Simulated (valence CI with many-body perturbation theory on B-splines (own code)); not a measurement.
## E1 transitions of Hs75+

Computed by configuration interaction combined with many-body perturbation theory (CI+MBPT): five valence electrons over a frozen Dirac-Fock core [Ar] 3d10, radial functions for each j: 9 s, 9 p, 8 d, 6 f, 3 g, 1 h, with the one-electron correlation potential Σ1, the two-electron term Σ2, the three-electron term Σ3, Breit, model QED; selected CI, second order for the rest (own B-spline code, finite nucleus).

The last digits are not significant, and no measured levels were compared; by estimate large intervals hold to a few tenths of a per cent, small ones and those within an open d or f shell to about a per cent. Among the levels kept, up to 560 cm⁻¹ of a level comes from second order outside the variational space, and about a tenth of that is noise between levels of different J, which matters for small intervals.

Lines 201 to 238 of 238 in falling wavelength, among levels below 1530.2 eV, chosen from the strongest by gf and those to the six lowest levels. Wavelengths and rates use the calculated energies. Electric multipoles are in the length gauge, E1 and E2 with the static RPA response of the core. Weak lines are less certain than strong ones. Lines between different terms over intervals too small for the method are left out, as are lines whose strength nearly cancels. Where a level lies close to another of its J and parity, the split of strength between their lines is uncertain. The highest levels of a list are the least certain.

Levels are named by their leading jj configuration (3d3/2^4 stands for four electrons in 3d with j = 3/2), which in mixed levels can hold well under half, so a name can repeat and another be missing. Letters in brackets count levels of one name in rising energy.

| λ vac (nm) | Upper | Lower | A (s⁻¹) | S (a.u.) with core polarisation | S without |
| --- | --- | --- | --- | --- | --- |
| 1.193 | (4s^2 4p1/2 4d3/2 4d5/2) J=3/2 [a] | (4s^2 4p1/2^2 4d5/2) J=5/2 | 3.40e+11 | 1.14e-03 | 1.19e-03 |
| 1.191 | (4s^2 4p1/2 4d3/2^2) J=5/2 | (4s^2 4p1/2^2 4d3/2) J=3/2 | 1.24e+13 | 6.21e-02 | 6.49e-02 |
| 1.173 | (4s^2 4p1/2 4p3/2 4f5/2) J=5/2 [a] | (4s^2 4p1/2^2 4d5/2) J=5/2 | 5.62e+11 | 2.69e-03 | 2.81e-03 |
| 1.173 | (4s^2 4p1/2 4p3/2 4f5/2) J=7/2 [a] | (4s^2 4p1/2^2 4d5/2) J=5/2 | 1.07e+12 | 6.81e-03 | 7.12e-03 |
| 1.171 | (4s^2 4p1/2 4p3/2 4f5/2) J=7/2 [b] | (4s^2 4p1/2^2 4d5/2) J=5/2 | 1.99e+13 | 1.26e-01 | 1.32e-01 |
| 1.170 | (4s^2 4p1/2 4p3/2 4f5/2) J=3/2 [a] | (4s^2 4p1/2^2 4d5/2) J=5/2 | 3.62e+11 | 1.15e-03 | 1.20e-03 |
| 1.168 | (4s^2 4p1/2 4p3/2 4f5/2) J=5/2 [b] | (4s^2 4p1/2^2 4d5/2) J=5/2 | 1.66e+13 | 7.84e-02 | 8.20e-02 |
| 1.160 | (4s^2 4p1/2 4p3/2 4d3/2) J=5/2 [b] | (4s^2 4p1/2^2 4p3/2) J=3/2 | 3.09e+13 | 1.43e-01 | 1.49e-01 |
| 1.158 | (4s^2 4p1/2 4p3/2 4f5/2) J=3/2 [b] | (4s^2 4p1/2^2 4d5/2) J=5/2 | 6.94e+12 | 2.13e-02 | 2.23e-02 |
| 1.155 | (4s^2 4p1/2 4d3/2^2) J=1/2 | (4s^2 4p1/2^2 4d3/2) J=3/2 | 3.00e+13 | 4.57e-02 | 4.78e-02 |
| 1.155 | (4s^2 4p1/2 4p3/2 4d3/2) J=3/2 [b] | (4s^2 4p1/2^2 4p3/2) J=3/2 | 4.62e+13 | 1.40e-01 | 1.47e-01 |
| 1.154 | (4s^2 4p1/2 4p3/2 4d3/2) J=1/2 [b] | (4s^2 4p1/2^2 4p3/2) J=3/2 | 3.60e+13 | 5.46e-02 | 5.72e-02 |
| 1.152 | (4s^2 4p1/2 4d3/2 4d5/2) J=5/2 [b] | (4s^2 4p1/2^2 4d5/2) J=5/2 | 2.21e+13 | 1.00e-01 | 1.05e-01 |
| 1.151 | (4s^2 4p1/2 4d3/2 4d5/2) J=3/2 [b] | (4s^2 4p1/2^2 4d5/2) J=5/2 | 3.24e+13 | 9.75e-02 | 1.02e-01 |
| 1.147 | (4s^2 4p1/2 4d3/2^2) J=3/2 | (4s^2 4p1/2^2 4d3/2) J=3/2 | 5.62e+13 | 1.67e-01 | 1.75e-01 |
| 1.141 | (4s^2 4p1/2 4d3/2 4d5/2) J=7/2 [b] | (4s^2 4p1/2^2 4d5/2) J=5/2 | 1.54e+13 | 9.03e-02 | 9.45e-02 |
| 1.119 | (4s 4p1/2^2 4p3/2 4d5/2) J=5/2 [a] | (4s^2 4p1/2^2 4d3/2) J=3/2 | 1.04e+06 | 4.31e-09 | 4.11e-09 |
| 1.108 | (4s 4p1/2^2 4p3/2 4d5/2) J=3/2 [a] | (4s^2 4p1/2^2 4d3/2) J=3/2 | 6.37e+11 | 1.71e-03 | 1.79e-03 |
| 1.091 | (4s 4p1/2^2 4p3/2 4d5/2) J=1/2 | (4s^2 4p1/2^2 4d3/2) J=3/2 | 5.34e+10 | 6.85e-05 | 7.10e-05 |
| 1.088 | (4s 4p1/2^2 4p3/2 4d5/2) J=3/2 [b] | (4s^2 4p1/2^2 4d3/2) J=3/2 | 4.22e+09 | 1.07e-05 | 1.12e-05 |
| 1.084 | (4s 4p1/2^2 4p3/2 4d5/2) J=5/2 [b] | (4s^2 4p1/2^2 4d3/2) J=3/2 | 5.95e+09 | 2.24e-05 | 2.35e-05 |
| 1.043 | (4s^2 4p1/2 4p3/2 4d5/2) J=3/2 [a] | (4s^2 4p1/2^2 4p3/2) J=3/2 | 3.40e+10 | 7.62e-05 | 7.94e-05 |
| 1.043 | (4s^2 4p1/2 4d3/2 4d5/2) J=5/2 [a] | (4s^2 4p1/2^2 4d3/2) J=3/2 | 1.96e+09 | 6.60e-06 | 6.92e-06 |
| 1.040 | (4s^2 4p1/2 4p3/2 4d5/2) J=5/2 [a] | (4s^2 4p1/2^2 4p3/2) J=3/2 | 4.43e+10 | 1.48e-04 | 1.54e-04 |
| 1.038 | (4s^2 4p1/2 4d3/2 4d5/2) J=3/2 [a] | (4s^2 4p1/2^2 4d3/2) J=3/2 | 3.71e+10 | 8.19e-05 | 8.58e-05 |
| 1.036 | (4s^2 4p1/2 4d3/2 4d5/2) J=1/2 | (4s^2 4p1/2^2 4d3/2) J=3/2 | 1.75e+07 | 1.92e-08 | 2.05e-08 |
| 1.027 | (4s^2 4p1/2 4p3/2 4d5/2) J=5/2 [b] | (4s^2 4p1/2^2 4p3/2) J=3/2 | 7.57e+09 | 2.43e-05 | 2.57e-05 |
| 1.023 | (4s^2 4p1/2 4p3/2 4f5/2) J=5/2 [a] | (4s^2 4p1/2^2 4d3/2) J=3/2 | 6.55e+08 | 2.07e-06 | 2.19e-06 |
| 1.021 | (4s^2 4p1/2 4p3/2 4d5/2) J=3/2 [b] | (4s^2 4p1/2^2 4p3/2) J=3/2 | 8.42e+10 | 1.77e-04 | 1.85e-04 |
| 1.021 | (4s^2 4p1/2 4p3/2 4f5/2) J=3/2 [a] | (4s^2 4p1/2^2 4d3/2) J=3/2 | 3.32e+09 | 6.97e-06 | 7.30e-06 |
| 1.019 | (4s^2 4p1/2 4p3/2 4d5/2) J=1/2 | (4s^2 4p1/2^2 4p3/2) J=3/2 | 1.12e+11 | 1.18e-04 | 1.22e-04 |
| 1.019 | (4s^2 4p1/2 4p3/2 4f5/2) J=5/2 [b] | (4s^2 4p1/2^2 4d3/2) J=3/2 | 1.27e+10 | 3.99e-05 | 4.17e-05 |
| 1.012 | (4s^2 4p1/2 4p3/2 4f5/2) J=3/2 [b] | (4s^2 4p1/2^2 4d3/2) J=3/2 | 1.04e+09 | 2.13e-06 | 2.27e-06 |
| 1.006 | (4s^2 4p1/2 4d3/2 4d5/2) J=5/2 [b] | (4s^2 4p1/2^2 4d3/2) J=3/2 | 3.29e+09 | 9.93e-06 | 1.04e-05 |
| 1.006 | (4s^2 4p1/2 4d3/2 4d5/2) J=3/2 [b] | (4s^2 4p1/2^2 4d3/2) J=3/2 | 1.17e+10 | 2.35e-05 | 2.45e-05 |
| 1.005 | (4s^2 4p1/2 4p3/2 4f5/2) J=1/2 | (4s^2 4p1/2^2 4d3/2) J=3/2 | 2.02e+10 | 2.02e-05 | 2.12e-05 |
| 0.8156 | (4s 4p1/2^2 4d3/2^2) J=3/2 | (4s^2 4p1/2^2 4p3/2) J=3/2 | 8.96e+07 | 9.60e-08 | 1.06e-07 |
| 0.8106 | (4s 4p1/2^2 4d3/2^2) J=5/2 | (4s^2 4p1/2^2 4p3/2) J=3/2 | 1.58e+10 | 2.50e-05 | 2.63e-05 |

The calculation behind this took 4.3 min of wall time on one thread of Arm Neoverse V1. The host was shared with other jobs.
